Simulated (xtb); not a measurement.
CH₃Be (SMILES [Be+][CH3]), charge +1, singlet, geometry from GFN2-xTB (such geometries of metal compounds can be far from the true shape).

Input for xtb:
```
$ xtb mol.xyz --gfn 0 --chrg 1 --etemp 5000 --json

# file mol.xyz
5

Be    -0.87759202    -0.53854405    -0.72562287
C      0.27844652     0.17087179     0.23022904
H      0.87946345    -0.51977720     0.85011061
H     -0.09394812     0.89853793     0.97473878
H      1.05417361     0.75018474    -0.30373214
```

**Question.** Give the HOMO-LUMO gap at the level GFN0-xTB run with xtb 6.7.1.

**Answer.** 2.68 eV

**Question.** Give the partial charges in atom order at the level GFN0-xTB.

**Answer.** Be1 0.48, C2 -0.40, H3 0.31, H4 0.31, H5 0.31

**Question.** Predict the total energy (a free energy at this electronic temperature) from GFN0-xTB.

**Answer.** -2.7958 Eh
